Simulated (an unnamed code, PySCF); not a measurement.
CHF2NO2Si. Atoms are numbered in the order given.

```xyz
8

O      0.0224    -3.3305     0.0000
C      0.0107    -2.1531     0.0000
N     -0.0052    -0.9431     0.0000
Si     0.0028     0.7484     0.0000
O      1.5648     1.2554     0.0000
F     -0.8042     1.3014     1.2895
F     -0.8042     1.3014    -1.2895
H      1.7120     2.2173     0.0000
```

The structure is a stationary point at PBE-D3(BJ)/def2-SVP. This is a generated structure with no PubChem entry under its InChIKey; it may be hypothetical. Other conformers were not sampled.

Vertical ionisation energy (IE) and electron affinity (EA) in eV. Rows of orbital energies are one-electron estimates. Where ΔSCF, EOM or ADC give a negative EA the extra electron is unbound and the value depends on the basis.

```json
[
 {"level": "−ε(HOMO), −ε(LUMO), HF/def2-TZVP (PySCF)", "IE": "13.11", "EA": "-2.98"},
 {"level": "−ε(HOMO), −ε(LUMO), PBE/def2-TZVP (PySCF)", "IE": "8.03", "EA": "1.04"},
 {"level": "ΔSCF, CAM-B3LYP/def2-SVPD (unnamed code), final states of multiplicity 2 and 2", "IE": "12.17", "EA": "-0.83"},
 {"level": "ΔSCF, PBE/def2-SVPD (unnamed code), final states of multiplicity 2 and 2", "IE": "11.43", "EA": "-0.58"}
]
```

Task: What vertical singlet–triplet gap does ΔSCF give with CAM-B3LYP/def2-SVPD (unnamed code) and with PBE/def2-SVPD (unnamed code)? (An estimate is asked for; the answer gives what the named calculation found.)

Result: 6.69 and 6.53 eV (triplet above singlet where positive).
